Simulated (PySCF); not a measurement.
Someone meant to run PySCF with DF-MP2/def2-SVP on HAlF2S (SMILES [F][Al]([F])[SH]), singlet, geometry from GFN2-xTB (such geometries of metal compounds can be far from the true shape).

Here is a job for PySCF.
```python
from pyscf import gto, scf, mp

mol = gto.Mole()
mol.atom = '''
    Al   -0.325921    0.268922   -0.159551
    F    -1.821910   -0.093130   -0.731700
    F     0.111525    1.857530   -0.141037
    S     1.102871   -1.196355    0.568634
    H     1.984510   -0.233909    0.830653
'''
mol.basis = 'def2-svp'
mol.charge = 0
mol.spin = 0
mol.verbose = 4
mol.build()

mf = scf.RHF(mol)
mf = mf.density_fit(auxbasis='def2-universal-jkfit')
mf.kernel()

pt = mf.MP2(frozen=12)
pt.kernel()
print('E(MP2) = %.10f' % pt.e_tot)
```

The log (banner, timings and long lists left out):

```
PySCF version 2.14.0

[INPUT] verbose = 4
[INPUT] num. atoms = 5
[INPUT] num. electrons = 48
[INPUT] charge = 0
[INPUT] spin (= nelec alpha-beta = 2S) = 0
[INPUT] symmetry False subgroup None
[INPUT] Mole.unit = angstrom
[INPUT] Symbol           X                Y                Z      unit          X                Y                Z       unit  Magmom
[INPUT]  1 Al    -0.325921000000   0.268922000000  -0.159551000000 AA   -0.615901428244   0.508188928870  -0.301507692900 Bohr   0.0
[INPUT]  2 F     -1.821910000000  -0.093130000000  -0.731700000000 AA   -3.442910923606  -0.175990193981  -1.382712605344 Bohr   0.0
[INPUT]  3 F      0.111525000000   1.857530000000  -0.141037000000 AA    0.210751706042   3.510222968163  -0.266521303430 Bohr   0.0
[INPUT]  4 S      1.102871000000  -1.196355000000   0.568634000000 AA    2.084124140725  -2.260783297754   1.074562525116 Bohr   0.0
[INPUT]  5 H      1.984510000000  -0.233909000000   0.830653000000 AA    3.750180391461  -0.442023948071   1.569706674548 Bohr   0.0

nuclear repulsion = 198.689808410918
number of shells = 31
number of NR pGTOs = 127
number of NR cGTOs = 69
basis = def2-svp
ecp = {}

******** <class 'pyscf.df.df_jk.DFRHF'> ********
method = DFRHF
initial guess = minao
damping factor = 0
level_shift factor = 0
DIIS = <class 'pyscf.scf.diis.CDIIS'>
diis_start_cycle = 1
diis_space = 8
diis_damp = 0
SCF conv_tol = 1e-09
SCF conv_tol_grad = None
SCF max_cycles = 50
direct_scf = False
Set gradient conv threshold to 3.16228e-05
Initial guess from minao.
******** <class 'pyscf.df.df.DF'> ********
auxbasis = def2-universal-jkfit
init E= -838.570107392546
  HOMO = -0.338112899702367  LUMO = -0.0347633272243519  gap/eV = 8.25456
cycle= 1 E= -838.641841360926  delta_E= -0.0717  |g|= 0.702  |ddm|= 2.21
  HOMO = -0.428034526243589  LUMO = 0.0580160933272946  gap/eV = 13.22611
cycle= 2 E= -838.714852748894  delta_E= -0.073  |g|= 0.429  |ddm|= 0.755
  HOMO = -0.414000633737773  LUMO = 0.0674106361411573  gap/eV = 13.09987
cycle= 3 E= -838.74461888273  delta_E= -0.0298  |g|= 0.0384  |ddm|= 0.272
  HOMO = -0.408668783401143  LUMO = 0.0727078039610181  gap/eV = 13.09892
cycle= 4 E= -838.745373863446  delta_E= -0.000755  |g|= 0.00976  |ddm|= 0.0641
  HOMO = -0.407381740761502  LUMO = 0.0717232202865019  gap/eV = 13.03711
cycle= 5 E= -838.745442063479  delta_E= -6.82e-05  |g|= 0.00253  |ddm|= 0.0208
  HOMO = -0.407777973091181  LUMO = 0.0715552494913809  gap/eV = 13.04332
cycle= 6 E= -838.745447781239  delta_E= -5.72e-06  |g|= 0.000652  |ddm|= 0.00673
  HOMO = -0.407551668843187  LUMO = 0.0715303846943098  gap/eV = 13.03649
cycle= 7 E= -838.745448144172  delta_E= -3.63e-07  |g|= 0.000196  |ddm|= 0.00165
  HOMO = -0.407577010807281  LUMO = 0.0715236935032744  gap/eV = 13.03699
cycle= 8 E= -838.745448175194  delta_E= -3.1e-08  |g|= 6.17e-05  |ddm|= 0.000476
  HOMO = -0.407573777021403  LUMO = 0.0715235757800166  gap/eV = 13.03690
cycle= 9 E= -838.745448177669  delta_E= -2.48e-09  |g|= 2.58e-05  |ddm|= 0.000129
  HOMO = -0.407569680709015  LUMO = 0.0715236220527959  gap/eV = 13.03679
cycle= 10 E= -838.745448178019  delta_E= -3.5e-10  |g|= 6.18e-06  |ddm|= 5.02e-05
  HOMO = -0.407570243477588  LUMO = 0.0715233453615292  gap/eV = 13.03680
Extra cycle  E= -838.745448178044  delta_E= -2.5e-11  |g|= 2.91e-06  |ddm|= 1.05e-05
converged SCF energy = -838.745448178044

******** <class 'pyscf.mp.dfmp2.DFRMP2'> ********
nocc = 24, nmo = 69
E(DFRMP2) = -839.328293784726  E_corr = -0.582845606682152
E(SCS-DFRMP2) = -839.308371971294  E_corr = -0.562923793249982
E_corr(same-spin) = -0.157489540117615
E_corr(oppo-spin) = -0.425356066564536
E(MP2) = -839.3282937847
```

### Question
Find the mistake and give the fix.

### Answer
frozen was passed through mf.MP2(...) on a density-fitted mean field. The run ends without an error, but with the wrong result: -839.32829 Eh against -839.30514 Eh for the correct input (-14.53 kcal/mol). Signs: MP2 correlation energy -0.5828 Eh in place of -0.5597 Eh. Mend: mp.MP2(mf, frozen=12).
```diff
-pt = mf.MP2(frozen=12)
+pt = mp.MP2(mf, frozen=12)
 pt.kernel()
```
